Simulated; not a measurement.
Calculated with an electronic-structure code (gas phase, PBE0-D4/def2-TZVP geometries, no zero-point term in ΔE). CBS: MP2 limit from def2 TZ/QZ plus the TZ coupled-cluster correction, frozen cores. DFT in def2-TZVPP. One conformer a species, not always the lowest.

Reaction (substitution at a C–O bond): `COB(O)O[SiH3]` + `NC(O)(F)F` → `CNC(O)(F)F` + `OB(O)O[SiH3]`

`COB(O)O[SiH3]`:

```xyz
13

C    -2.006   -0.265    0.551
O    -0.613   -0.256    0.362
B    -0.021    0.524   -0.597
O    -0.700    1.348   -1.447
O     1.332    0.475   -0.709
Si    2.440   -0.395    0.146
H    -2.233   -0.965    1.355
H    -2.380    0.723    0.844
H    -2.535   -0.598   -0.350
H    -1.650    1.348   -1.325
H     2.398   -0.034    1.586
H     3.770   -0.053   -0.412
H     2.198   -1.853   -0.003
```

`NC(O)(F)F`:

```xyz
8

N    -0.352   -0.136   -1.122
C     0.316   -0.100    0.110
O    -0.425    0.448    1.117
F     0.679   -1.360    0.457
F     1.469    0.602   -0.028
H    -0.595    0.802   -1.414
H    -1.191   -0.696   -1.047
H     0.100    0.439    1.927
```

`CNC(O)(F)F`:

Cartesian coordinates in Å:
```
C 0.369 1.258 0.637
N 0.549 0.081 -0.197
C -0.541 -0.805 -0.271
O -0.283 -1.863 -1.082
F -0.901 -1.338 0.926
F -1.632 -0.115 -0.693
H -0.441 1.866 0.236
H 0.145 1.020 1.683
H 1.284 1.850 0.600
H 1.371 -0.447 0.063
H 0.078 -1.508 -1.902
```

`OB(O)O[SiH3]`:

Z-matrix (Å, degrees):
```
Si
O 1 1.653
H 1 1.484 2 110.7
H 1 1.484 2 110.7 3 121.9
H 1 1.482 2 106.3 3 -119.0
B 2 1.365 1 130.1 3 -60.9
O 6 1.366 2 120.9 1 180.0
O 6 1.365 2 119.4 1 -0.0
H 7 0.960 6 112.1 2 0.0
H 8 0.960 6 112.6 2 180.0
```

| level | ΔE (kJ/mol) |
| --- | --- |
| PBE-D4 | -37.4 |
| r2SCAN-D4 | -37.7 |
| PBE0 | -39.3 |
| MP2/def2-TZVPP | -43.3 |

**Question.** What does CCSD(T)/CBS give? (Best estimate.)

**Answer.** The program gave: -41.0 kJ/mol. The listed levels differ from it by 3.6, 3.3, 1.7, -2.3 kJ/mol.

Largest T1 diagnostic among the species: 0.012.

In def2-TZVPP, CCSD(T) changes the Hartree–Fock value by −4.5 kJ/mol (the triples alone add −0.0 kJ/mol) and MP2 changes it by −7.9 kJ/mol.

CCSD(T)/CBS has its own doubt, a few kJ/mol and more with outer-core shells, so smaller differences from it don't rank the levels.

Wall times of runs on species here (8 to 13 atoms): PBE-D4/def2-TZVPP single point (4 runs), 2.2 to 2.8 s each on 2 to 4 threads, plus one NVIDIA H100 GPU for one of the runs; r2SCAN-D4/def2-TZVPP single point (4 runs), 3.6 to 5.5 s each on 2 to 4 threads, plus one NVIDIA H100 GPU for one of the runs; PBE0-D4/def2-TZVP relaxation (4 runs), 15 to 37 s each on 2 to 4 threads, plus one NVIDIA H100 GPU for one of the runs; CCSD(T)/def2-TZVPP single point (4 runs), 4.7 s to 5.2 min each on 2 to 4 threads, plus one NVIDIA H100 GPU for one of the runs. They ran on AMD EPYC 7R13 or Arm Neoverse V1. The hosts and some GPUs were shared, so the times are rough. The program was a development build.
